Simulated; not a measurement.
Breaking the Sn1–H2 bond in H3NSn (SMILES [NH2][SnH]) (multiplicity 1 held, fragments rigid). Energies count from the point at 1.789 Å.
Geometry at that point (charge 0, multiplicity 1):
```tsv
atom	x (Å)	y (Å)	z (Å)
Sn	-0.1193	0.1766	0.2440
H	-0.5727	1.3686	-1.0102
N	0.6764	-1.0557	-1.1574
H	0.7003	-0.8664	-2.1480
H	1.1017	-1.9447	-0.9411
```

R- and RO- levels are restricted; in cc, def2 and unpolarised 6-31G sets they are followed outwards from rest. Unrestricted levels (U-) break spin symmetry where that is lower. Curves can end on different states.

Correlated levels freeze the cores. Filled d and f shells under p-block atoms count as core.

Run with an electronic-structure code (Gaussian orbitals).  In def2 rows elements past Kr take small-core potentials, without spin–orbit coupling.

Q: One of these levels gives 2.993 eV for the energy at R = 5.724 Å. Which one is it?
(A) U-SCS-MP2/def2-SVP
(B) R-CCSD(T)/def2-SVP
(C) R-SCS-MP2/def2-SVP
(D) R-CCSD/def2-SVP

A: D, R-CCSD/def2-SVP. The others give 3.502 (R-SCS-MP2/def2-SVP), 2.664 (U-SCS-MP2/def2-SVP), 2.078 (R-CCSD(T)/def2-SVP). This far out, coupled cluster on a closed-shell reference fails: R-CCSD ends too high and the triples correction pulls R-CCSD(T) too low, so neither value is the bond's true energy.

Doubts at one or more of the structures used: a restricted determinant that unrestricted orbitals would lower (R-SCS-MP2/def2-SVP, R-CCSD/def2-SVP, R-CCSD(T)/def2-SVP); a spin-contaminated determinant (U-SCS-MP2/def2-SVP); other coupled-cluster roots lie near (R-CCSD/def2-SVP, R-CCSD(T)/def2-SVP); T1 above 0.05 (R-CCSD/def2-SVP, R-CCSD(T)/def2-SVP).

The program is a code for electronic structure.
